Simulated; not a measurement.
Reactions of GeH5Sb, SMILES `[GeH3][SbH2]`.

Program: an electronic-structure code. Geometries: PBE0-D4/def2-TZVP. ΔE: electronic, gas phase. CBS: MP2 limit from def2 TZ/QZ plus the TZ coupled-cluster correction, frozen cores. This one scheme is used for every species. Double bonds are as drawn, so ΔE can hold a change between cis and trans. DFT in def2-TZVPP. No spin–orbit coupling; open shells (•) take unrestricted orbitals. def2 core potentials past Kr. For Ge, Sb, Se outer-core shells are correlated without core-valence functions, which leaves a few kJ/mol of doubt a bond. Scalar relativity is left out up to krypton. Each species was taken in one conformer, which may not be the lowest.

```tsv
reaction	CCSD(T)/CBS(def2) (eV)
`[GeH3][SbH2]` + `BS[SiH3]` → `B[S][GeH3]` + `[SiH3][SbH2]`	0.24
`[GeH3][SbH2]` + NH₃ → `[NH2][SbH2]` + GeH₄	0.79
`[GeH3][SbH2]` + `C=N` → `C=[N][SbH2]` + GeH₄	0.73
`[GeH3][SbH2]` + `[SiH3]CS` → `[SiH3][CH](S)[SbH2]` + GeH₄	0.68
`[GeH3][SbH2]` + `CCO` → `OC[CH2][GeH3]` + `[SbH3]`	0.70
`[GeH3][SbH2]` + `C/C(O)=[N]\[AlH2]` → `C/C(O)=[N]\[SbH2]` + `[AlH2][GeH3]`	?
`[GeH3][SbH2]` → `[GeH3]`• + `[SbH2]`•	2.65
`[GeH3][SbH2]` + `C[Se]BCl` → `C[Se][GeH3]` + `Cl[BH][SbH2]`	?
`[GeH3][SbH2]` + `O[SiH](O)F` → `O[SiH](F)[O][GeH3]` + `[SbH3]`	0.14
`[GeH3][SbH2]` + `N[SiH3]` → `[SiH3][NH][SbH2]` + GeH₄	?
```

Question: Fill in the missing values. (An estimate is asked.)

Answer: the program gave: `[GeH3][SbH2]` + `C/C(O)=[N]\[AlH2]` → `C/C(O)=[N]\[SbH2]` + `[AlH2][GeH3]`: +1.38 eV; `[GeH3][SbH2]` + `C[Se]BCl` → `C[Se][GeH3]` + `Cl[BH][SbH2]`: +0.73 eV; `[GeH3][SbH2]` + `N[SiH3]` → `[SiH3][NH][SbH2]` + GeH₄: +0.61 eV.

Largest T1 diagnostic: 0.015, for `C=[N][SbH2]`.

Wall times of runs on species here (3 to 12 atoms): PBE0-D4/def2-TZVPP single point (26 runs), 0.35 to 4.7 s each; PBE0-D4/def2-TZVP vibrational analysis (24 runs), 2.1 s to 7.9 min each. They ran on 2 to 4 threads of various AMD EPYC, Arm Neoverse and Intel Xeon processors (where recorded). Some hosts were shared, so the times are rough. The program was a development build.
